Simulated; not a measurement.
Coulomb parameter of the 6d shell of the rutherfordium ion Rf+ in the model configuration [Rn] 5f14 6d2 7s1, as a second difference U = [E(n + 0.5) + E(n - 0.5) - 2 E(n)] / (0.5)^2 with all orbitals relaxed. "Bare": the charge of the atom changes with n. "Screened": the 7s shell takes up the change at fixed total charge, which measures U(6d,6d) + U(7s,7s) - 2 U(6d,7s). Method: Dirac Kohn-Sham, PBE, spin-unpolarised, spherical densities, point nucleus; open shells are shared between the two j in proportion to 2j + 1; computed with a radial shooting solver on a logarithmic mesh with Libxc functionals. Estimate both.

Answer. U(bare) = 7.689 eV, U(screened by 7s) = 0.199 eV.

Timing: 5 timed runs behind this took 0.31 to 0.33 s of wall time each (median 0.32 s), on one thread (processor not recorded).
